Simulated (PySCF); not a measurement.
Cl₃Sc, charge +1, doublet, at a GFN2-xTB geometry (such geometries of metal compounds can be far from the true shape) (the multiplicity is a formal guess).

The PySCF input:
```python
from pyscf import gto, scf, dft

mol = gto.M(
    atom='''
Sc    0.18303040    0.53236752    0.34066617
Cl    1.92153219   -0.53895126   -0.71348415
Cl   -0.81554359   -1.09276061    1.62252178
Cl   -1.33208497    0.97408141   -1.32986055
''',
    basis='6-31g',
    charge=1,
    spin=1,
    verbose=4,
)

mf = dft.ROKS(mol)
mf.xc = 'pbe0'
mf.kernel()
```

Q: What is the computed number of basis functions (PBE0/6-31G run with PySCF)?

A: 66

Q: What nuclear repulsion energy does PBE0/6-31G give?

A: 372.6307 Eh

Q: Estimate the Mulliken (on the basis functions themselves) charges in atom order that PBE0/6-31G returns for this input.

A: Sc1 0.77, Cl2 0.08, Cl3 0.08, Cl4 0.08

Q: What total energy does PBE0/6-31G give?

A: -2140.3550 Eh

These values belong to the state on which the SCF converged, which isn't shown to be the lowest.
